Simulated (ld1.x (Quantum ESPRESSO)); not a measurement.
Scattering properties, ultrasoft potential for Cd (Z = 48)

| Property | Result |
| --- | --- |
| Element | Cd (Z = 48) |
| Generator | ld1.x (Quantum ESPRESSO) 7.5 |
| Type | ultrasoft |
| Functional | LDA (PZ) |
| Relativity | fully relativistic |
| Frozen core | [Ar] 3d10 |
| Valence charge | 20 |
| Reference configuration | 4s2 4p6 4d10 5s1 5p0 (charge +1) |
| Partial waves | 4s (bound): rcut 1.02, rcutus 1.28 bohr; 5s (bound): rcut 1.02, rcutus 1.28 bohr; 4p (bound): rcut 1.10, rcutus 1.36 bohr; 5p (bound, empty): rcut 1.10, rcutus 1.36 bohr; 4d (bound): rcut 1.50, rcutus 1.82 bohr; 4d channel at -1 Ry: rcut 1.50, rcutus 1.82 bohr |
| Local potential | all-electron potential smoothed inside 1.10 bohr (lloc = -1) |
| Core correction | none |
| Augmentation charge | built from norm-conserving waves at rcut, not smoothed further |

Open shells are filled in proportion to 2j + 1 (rel_dist='average').

The phase is arctan(r·u′/u) with u = r·R(r), unwrapped; energies in Ry, scanned from -10 to 5 Ry. A pole is an energy at which the radial function vanishes at the test radius. The pseudo phase is shifted by a multiple of π to meet the all-electron one at the reference energy, and phase errors are pseudo minus all-electron; the curves can meet again beyond the range given. Levels narrower than the energy grid can be missing from the lists of poles.

Problem. For each channel, where are the poles, and over which energies does the pseudopotential scatter like the atom?

Solution.

```csv
channel,radius (bohr),reference energy (Ry),"poles, all-electron","poles, pseudo",unbroken range about the reference energy with phases within 0.05 rad,phase error 1 Ry above the reference energy (rad)
s,2.01,-0.99,"-8.35, 4.43","-8.40, -2.87",not even at the reference energy,+0.807
p1/2,2.01,-0.58,-5.72,"-5.78, -3.54",not even at the reference energy,+0.570
p3/2,2.01,-0.55,-5.25,"-5.31, -3.52",not even at the reference energy,+0.345
d3/2,2.01,-1.56,-0.92,-0.97,not even at the reference energy,-0.010
d5/2,2.01,-1.50,-0.84,-0.89,not even at the reference energy,-0.010
```

A Bessel basis up to 400 Ry misses an occupied level by 1.47 Ry, so cutoffs and ghosts were not judged. The potential misses its own reference levels by up to 1.6 eV, so it is not fit for use.

Phases in the d3/2 channel:

```tsv
E (Ry)	all-electron	pseudo
-10.00	1.406	1.406
-9.76	1.404	1.404
-9.52	1.402	1.401
-9.28	1.399	1.399
-9.04	1.397	1.396
-8.80	1.394	1.394
-8.56	1.391	1.391
-8.32	1.388	1.388
-8.08	1.385	1.385
-7.84	1.382	1.381
-7.60	1.378	1.378
-7.36	1.375	1.374
-7.12	1.371	1.370
-6.88	1.367	1.366
-6.64	1.362	1.361
-6.40	1.357	1.356
-6.16	1.352	1.351
-5.92	1.346	1.345
-5.68	1.340	1.339
-5.44	1.333	1.332
-5.20	1.325	1.324
-4.96	1.317	1.315
-4.72	1.308	1.306
-4.48	1.297	1.294
-4.24	1.284	1.281
-4.00	1.269	1.266
-3.76	1.252	1.248
-3.52	1.230	1.225
-3.28	1.202	1.195
-3.04	1.164	1.155
-2.80	1.111	1.097
-2.56	1.027	1.003
-2.32	0.877	0.829
-2.08	0.546	0.427
-1.84	-0.235	-0.441
-1.60	-1.013	-1.111
-1.36	-1.344	-1.386
-1.12	-1.496	-1.519
-0.88	-1.583	-1.598
-0.64	-1.642	-1.652
-0.40	-1.686	-1.694
-0.16	-1.722	-1.729
0.08	-1.753	-1.760
0.32	-1.783	-1.790
0.56	-1.812	-1.819
0.80	-1.841	-1.849
1.04	-1.873	-1.881
1.28	-1.908	-1.917
1.52	-1.947	-1.959
1.76	-1.993	-2.008
2.00	-2.049	-2.068
2.24	-2.117	-2.144
2.48	-2.205	-2.244
2.72	-2.320	-2.378
2.96	-2.476	-2.566
3.20	-2.686	-2.824
3.44	-2.957	-3.151
3.68	-3.269	-3.496
3.92	-3.571	-3.794
4.16	-3.818	-4.018
4.40	-4.005	-4.181
4.64	-4.142	-4.301
4.88	-4.244	-4.394
```

Run time: the calculation behind this took 2.2 s (wall time) on one thread (processor not recorded).
